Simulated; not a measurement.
Ge XXVI, configuration [He] 2s2 2p3 (the NIST ground configuration). All-electron calculation, Dirac Kohn-Sham, revPBE, spin-unpolarised, spherical densities, point nucleus; open shells fill j = l - 1/2 first. Program: a radial shooting solver on a logarithmic mesh with Libxc functionals.

Normalised radial functions P(r) = r R(r) (large component), r in bohr:

```
   r/bohr * 2s1/2, o 2p1/2, + 3p1/2 (the largest magnitude, 2.35, reaches the edge; | marks zero, & curves that meet)
  0.00303                             &   *
 0.003761                             &    *
 0.004668                             &     *
 0.005793                             &      *
 0.007247                             +o      *
 0.008995                             |&       *
  0.01116                             |&         *
  0.01385                             |+o         *
  0.01733                             | +o         *
  0.02151                             | + o         *
   0.0267                             |  +  o       *
  0.03314                             |   +   o   *
  0.04146                             |     +   *o
  0.05145                             |    *  +     o
  0.06386                            *|        +        o
  0.07925                     *       |          +          o
  0.09915             *               |           +            o
   0.1231      *                      |          +               o
   0.1527  *                          |       +                  o
   0.1895  *                          |  +                    o
   0.2352      *                 +    |                  o
   0.2943             *   +           |            o
   0.3653           +        *        |      o
   0.4533          +              *   |  o
   0.5626              +             *|o
   0.7039                    +        &
   0.8736                         +   &
    1.084                            +&
    1.346                             &
```

2s1/2: eigenvalue -2650.8 eV, 1 radial node at r = 0.0625 bohr, <r> = 0.199 bohr, 90 % of the charge inside 0.306 bohr. 2p1/2: eigenvalue -2541.4 eV, 0 radial nodes, <r> = 0.170 bohr, 90 % of the charge inside 0.275 bohr. 3p1/2 (empty): eigenvalue -1055.1 eV, 1 radial node at r = 0.206 bohr, <r> = 0.450 bohr, 90 % of the charge inside 0.664 bohr.

Timing: the calculation behind this took 0.06 s of wall time on one thread (processor not recorded).
